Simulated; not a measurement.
Program: an electronic-structure code.

The input (input.yaml):

```yaml
crystal:
  periodic: [false, false, false]
  atoms:
    - { symbol: O, position_ang: [-1.26684, -0.694065, 2.342087] }
    - { symbol: Si, position_ang: [0.312227, -0.342243, 1.725943] }
    - { symbol: "N", position_ang: [-0.087389, -0.385924, -0.135974] }
    - { symbol: C, position_ang: [0.320456, 0.465298, -1.078743] }
    - { symbol: S, position_ang: [0.635178, 0.030647, -2.751754] }
    - { symbol: H, position_ang: [-1.243497, -1.690749, 2.543141] }
    - { symbol: H, position_ang: [0.167303, 1.128376, 1.757805] }
    - { symbol: H, position_ang: [-0.299559, -1.336796, -0.540918] }
    - { symbol: H, position_ang: [0.561053, 1.483932, -0.744401] }
    - { symbol: H, position_ang: [0.984166, 1.290525, -3.114187] }
magnetization:
  spin_polarized: true
  initial_magnetization: 1
basis:
  gaussian: { orbitals: STO-3G }
hamiltonian:
  xc: pbe0
  dispersion: d4
neb:
  order_check: false
  images: 2
  f_tol: 0.03
  max_iterations: 8
  climbing: false
  final_atoms:
    - { symbol: O, position_ang: [-1.5624456, -0.57517267, 1.65542253] }
    - { symbol: Si, position_ang: [-0.06357008, 0.05485078, 1.17573241] }
    - { symbol: "N", position_ang: [0.81547801, -0.86558593, -0.08057994] }
    - { symbol: C, position_ang: [0.30577995, 0.54191459, -0.54214245] }
    - { symbol: S, position_ang: [-0.95047643, 0.51625663, -1.82967375] }
    - { symbol: H, position_ang: [-1.90078213, -1.04379167, 0.81990154] }
    - { symbol: H, position_ang: [0.58061906, 0.70425292, 2.29068177] }
    - { symbol: H, position_ang: [1.86323135, -0.75922783, 0.05475157] }
    - { symbol: H, position_ang: [1.1079384, 1.27261111, -0.7261147] }
    - { symbol: H, position_ang: [-0.11267453, 0.10289305, -2.81497998] }
  initial_path:
    images:
      - { positions_ang: [[-1.26684, -0.694065, 2.342087], [0.312227, -0.342243, 1.725943], [-0.087389, -0.385924, -0.135974], [0.320456, 0.465298, -1.078743], [0.635178, 0.030647, -2.751754], [-1.243497, -1.690749, 2.543141], [0.167303, 1.128376, 1.757805], [-0.299559, -1.336796, -0.540918], [0.561053, 1.483932, -0.744401], [0.984166, 1.290525, -3.114187]] }
      - { positions_ang: [[-1.22086216, -0.59183339, 2.17030978], [0.27583644, -0.28481675, 1.52834066], [0.10702586, -0.6968805, -0.10330137], [0.0048277, 0.34315924, -0.88374228], [0.04581634, 0.15036094, -2.58063906], [-1.61871113, -1.27338655, 1.85331752], [0.58574863, 1.11294945, 1.75855949], [0.68984276, -1.17868415, -0.43896011], [0.27126903, 1.34967169, -0.44289771], [0.94230455, 1.01846102, -2.85798791]] }
      - { positions_ang: [[-1.31939736, -0.55220261, 1.94142162], [0.15057074, -0.15245216, 1.34493713], [0.40798153, -0.85676781, -0.08483669], [-6.432e-05, 0.36869811, -0.70487543], [-0.48273514, 0.31223082, -2.27327897], [-1.83780618, -1.05773411, 1.27890437], [0.72352065, 0.97157509, 1.93618508], [1.41077287, -0.98616143, -0.24040358], [0.45356416, 1.2792314, -0.43680228], [0.57669104, 0.6225837, -2.75825224]] }
      - { positions_ang: [[-1.5624456, -0.57517267, 1.65542253], [-0.06357008, 0.05485078, 1.17573241], [0.81547801, -0.86558593, -0.08057994], [0.30577995, 0.54191459, -0.54214245], [-0.95047643, 0.51625663, -1.82967375], [-1.90078213, -1.04379167, 0.81990154], [0.58061906, 0.70425292, 2.29068177], [1.86323135, -0.75922783, 0.05475157], [1.1079384, 1.27261111, -0.7261147], [-0.11267453, 0.10289305, -2.81497998]] }
```

Command:

```bash
$ dft run input.yaml --threads 1 --pin off --max-ram 2048MiB --backend cpu --events-out ev --progress --plain --runs-dir out
```

Problem. Does this input run?

Solution. The program refused the input.

```
Error: a molecule whose nuclei and cores have a total charge of 56 cannot have a net charge of 0 together with 1 unpaired electrons
```

The PBE0-D4/STO-3G path search behind this (10 atoms in its input) lasted 0.03 s of wall time on one thread of Arm Neoverse V1. The host was shared, and the program was a development build.
